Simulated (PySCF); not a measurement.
**C$_{4}$HF$_{3}$O$_{2}$: full NMR table**

```yaml
Formula: C4HF3O2
SMILES: O=C(O)C#CC(F)(F)F
Degrees_of_unsaturation: 3
Carbon_signals: 4
Proton_signals: 1
```

Atom-mapped SMILES (the numbers label the heavy atoms): `[O:1]=[C:2]([OH:3])[C:4]#[C:5][C:6]([F:7])([F:8])[F:9]`. Each H is labelled by its parent atom.

One averaged value for each set of equivalent atoms, gas phase, a single conformation, non-relativistic Hamiltonian. NMR shieldings at PBE0/pcSseg-1/GIAO; GFN2-xTB structure; PySCF.

References, each an isolated molecule treated in the same way: 1H (σref 31.72), 13C (σref 186.93) against TMS; 19F (σref 170.95) vs CFCl3; 17O (σref 336.08) vs H2O.

| carbon | δC, type | δH (multiplicity) | HMBC from (2–3 bonds) | span of the C tensor (ppm) |
| --- | --- | --- | --- | --- |
| C2 | 155.5, C | – | – | 168 |
| C4 | 82.7, C | – | – | 237 |
| C5 | 78.6, C | – | – | 235 |
| C6 | 123.3, C | – | – | 16 |

Other nuclei:
```
   atoms  nucleus                          environment  δ (ppm)  σ (ppm)
   H(O3)       1H  hydrogen on an acid hydroxyl oxygen     6.66    25.06
F7/F8/F9      19F              fluorine of a CF3 group    -63.8    234.8
      O1      17O                      carbonyl oxygen    466.2   -130.1
      O3      17O                 acid hydroxyl oxygen    214.2    121.8
```

1. Carbon types of the structure: 4 × C, leaving 1 H on heteroatoms.
2. δC 155.5: carboxylic acid carbon; it is a carbonyl in resonance with an O or N lone pair, the region of acids, esters and amides.
3. δC 123.3: CF3 carbon; 3 electronegative neighbours deshield it.
4. δC 82.7, 78.6: alkyne carbon; the triple bond shields along its axis, which puts it between sp3 and sp2 carbons.
5. δH 6.66: hydrogen on an acid hydroxyl oxygen; exchangeable; this is the value without hydrogen bonding to other molecules.

Exchangeable OH/NH protons stand at their gas-phase positions; hydrogen bonding in a real sample shifts them, mostly to higher δ. Splittings by 19F in the carbon and heteronuclear signals aren't shown, as no couplings were computed. Shifts are as computed. Against solution values, carbons near 30 ppm lie about +3 ppm off and those near 130 ppm about +5 ppm. Of 1211 compounds with measured shifts, 218 miss one by over three times the rms of a fit or turn the order of signals round; such compounds aren't used in these exercises. In solution the two oxygens of a carboxylic acid exchange roles by proton transfer and give one 17O line. Hydrogen bonding in solution shields acid and N–H amide carbonyl oxygens by tens of ppm. The C=O carbon of an acid or of an amide with N–H lies up to 10 ppm further downfield in solution, through hydrogen bonding that the calculation lacks. Unscaled 19F shifts against computed CFCl3 carry errors that often reach 10 to 50 ppm. Unscaled 17O shifts of doubly bonded oxygen tend to come out too high, by tens of ppm or more. Experimental scales use liquid or dissolved standards, which lie at an offset from isolated H2O (liquid H2O: subtract about 36 ppm).

Time and hardware: the PBE0/pcSseg-1 NMR shielding run behind this (10 atoms in its input) needed 14 s (wall time) on one thread of AMD EPYC 9R14, with a peak memory of 0.72 GiB. The host was shared, so the time is rough.
